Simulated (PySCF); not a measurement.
Ground-state electric properties of a mixed set of molecules.

All values: PBE0/def2-SVPD (PySCF) at GFN2-xTB geometries, gas phase, one conformer each. Core orbitals are frozen in the response; Δα² is half the sum of the squared differences of the principal polarisabilities.

Task: Rank by polarisability anisotropy Δα, highest first.
A. `[NH2:1][SiH2:2][NH:3][SiH3:4]` with H–N1–Si2–N3 175° and -51°, N1–Si2–N3–Si4 174°
B. `[CH:1]#[C:2][SiH2:3][c:4]1[cH:5][cH:6][cH:7][cH:8][cH:9]1` with C2–Si3–C4–C5 27°
C. `C=C1C[C@@H]1C`
D. `[CH3:1][NH:2][C:3](=[O:4])/[CH:5]=[CH:6]\[CH2:7][OH:8]` with C1–N2–C3–O4 0°, N2–C3–C5–C6 179°, C5–C6–C7–O8 48°, C6–C7–O8–H -62°
E. `F[C@]1(Cl)CC12C=CC=C2`
F. 1,1-dimethylallene (`C=C=C(C)C`)

Result: B (9.43 Å³), D (7.46 Å³), F (6.34 Å³), E (5.67 Å³), C (3.54 Å³), A (2.58 Å³).

Task: Rank by dipole moment, lowest first.
A. `F[C@]1(Cl)CC12C=CC=C2`
B. `[CH:1]#[C:2][SiH2:3][c:4]1[cH:5][cH:6][cH:7][cH:8][cH:9]1` with C2–Si3–C4–C5 27°
C. `[CH3:1][NH:2][C:3](=[O:4])/[CH:5]=[CH:6]\[CH2:7][OH:8]` with C1–N2–C3–O4 0°, N2–C3–C5–C6 179°, C5–C6–C7–O8 48°, C6–C7–O8–H -62°
D. `[CH2:1]=[CH:2]/[CH:3]=[CH:4]/[C:5](=[O:6])[Cl:7]` with C1–C2–C3–C4 180°, C3–C4–C5–O6 0°
E. `C=C1C[C@@H]1C`
F. `[NH2:1][SiH2:2][NH:3][SiH3:4]` with H–N1–Si2–N3 175° and -51°, N1–Si2–N3–Si4 174°

Result: E (0.51 D), B (0.74 D), F (1.34 D), A (1.98 D), D (4.45 D), C (5.13 D).

Task: Rank by HOMO energy, lowest first.
A. `CNC(=O)/C=C\CO`
B. `C=C/C=C/C(=O)Cl`
C. `C1C2(C=CC=C2)[C@]1(Cl)F`
D. `C=C=C(C)C`

Result: B (-7.77 eV), A (-7.35 eV), D (-6.91 eV), C (-6.65 eV).

All values together:

```json
{"SMILES": "C#C[SiH2]c1ccccc1", "formula": "C8H8Si", "μ (D)": "0.74", "HOMO (eV)": "-7.45", "LUMO (eV)": "-0.71", "α (Å³)": "16.93", "Δα (Å³)": "9.43", "electrons": "70", "α per electron (Å³)": "0.242"}
{"SMILES": "C=C1C[C@@H]1C", "formula": "C5H8", "μ (D)": "0.51", "HOMO (eV)": "-7.45", "LUMO (eV)": "0.18", "α (Å³)": "8.93", "Δα (Å³)": "3.54", "electrons": "38", "α per electron (Å³)": "0.235"}
{"SMILES": "CNC(=O)/C=C\\CO", "formula": "C5H9NO2", "μ (D)": "5.13", "HOMO (eV)": "-7.35", "LUMO (eV)": "-1.34", "α (Å³)": "11.96", "Δα (Å³)": "7.46", "electrons": "62", "α per electron (Å³)": "0.193"}
{"SMILES": "C=C/C=C/C(=O)Cl", "formula": "C5H5ClO", "μ (D)": "4.45", "HOMO (eV)": "-7.77", "LUMO (eV)": "-2.76", "α (Å³)": "13.48", "Δα (Å³)": "13.89", "electrons": "60", "α per electron (Å³)": "0.225"}
{"SMILES": "C=C=C(C)C", "formula": "C5H8", "μ (D)": "0.60", "HOMO (eV)": "-6.91", "LUMO (eV)": "0.58", "α (Å³)": "9.64", "Δα (Å³)": "6.34", "electrons": "38", "α per electron (Å³)": "0.254"}
{"SMILES": "F[C@]1(Cl)CC12C=CC=C2", "formula": "C7H6ClF", "μ (D)": "1.98", "HOMO (eV)": "-6.65", "LUMO (eV)": "-1.25", "α (Å³)": "13.47", "Δα (Å³)": "5.67", "electrons": "74", "α per electron (Å³)": "0.182"}
{"SMILES": "N[SiH2]N[SiH3]", "formula": "H8N2Si2", "μ (D)": "1.34", "HOMO (eV)": "-7.35", "LUMO (eV)": "0.17", "α (Å³)": "10.24", "Δα (Å³)": "2.58", "electrons": "50", "α per electron (Å³)": "0.205"}
```

Conformers: `[CH:1]#[C:2][SiH2:3][c:4]1[cH:5][cH:6][cH:7][cH:8][cH:9]1` with C2–Si3–C4–C5 27°; `[CH3:1][NH:2][C:3](=[O:4])/[CH:5]=[CH:6]\[CH2:7][OH:8]` with C1–N2–C3–O4 0°, N2–C3–C5–C6 179°, C5–C6–C7–O8 48°, C6–C7–O8–H -62°; `[CH2:1]=[CH:2]/[CH:3]=[CH:4]/[C:5](=[O:6])[Cl:7]` with C1–C2–C3–C4 180°, C3–C4–C5–O6 0°; `[NH2:1][SiH2:2][NH:3][SiH3:4]` with H–N1–Si2–N3 175° and -51°, N1–Si2–N3–Si4 174°.

Task: How closely does the mean polarisability follow the number of electrons in this set?

Result: The correlation coefficient is 0.86; α per electron runs from 0.182 to 0.254 Å³.

Time and hardware: 7 timed runs behind this (TDDFT PBE0/def2-SVPD; inputs of 12 to 17 atoms) took 13 s to 2.6 min of wall time each (median 24 s), on one thread of various Arm Neoverse and Intel Xeon processors (where recorded). Some hosts were shared with other jobs, which can slow a run.
